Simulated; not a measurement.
Q: The mean radii <r> (bohr) of the occupied orbitals of an atom or ion are listed with their occupations. Calculated with a radial shooting solver on a logarithmic mesh with Libxc functionals: Dirac Kohn-Sham, PBE, spin-unpolarised, spherical densities, point nucleus.

orbital     occ.      <r>
1s1/2          2  0.01081
2s1/2          2  0.04451
2p1/2          2  0.03519
2p3/2          4  0.04758
3s1/2          2   0.1172
3p1/2          2   0.1092
3p3/2          4   0.1313
3d3/2          4   0.1122
3d5/2          6   0.1184
4s1/2          2   0.2520
4p1/2          2   0.2486
4p3/2          4   0.2896
4d3/2          4   0.2819
4d5/2          6   0.2931
4f5/2          6   0.2734
4f7/2          8   0.2787
5s1/2          2   0.5033
5p1/2          2   0.5150
5p3/2          4   0.5955
5d3/2          4   0.6346
5d5/2          6   0.6588
6s1/2          2    1.006
6p1/2          2    1.066
5f5/2    3.85714   0.7692
5f7/2    5.14286   0.7833
6p3/2          4    1.226

Name the element and its charge. Open shells, if any, are shared by 2j + 1.

A: Z = 106, seaborgium, charge +11: Sg11+ in [Rn] 5f9. The 1s radius gives Z: for a bare nucleus <r> = (2 gamma + 1)/(2Z) with gamma = sqrt(1 - (Z/c)^2), 0.0107 bohr for Z = 106, and screening makes it slightly larger (0.01081 here). The occupations add up to 95, and the charge is Z minus that.

The calculation behind this took 0.27 s on one thread (processor not recorded).
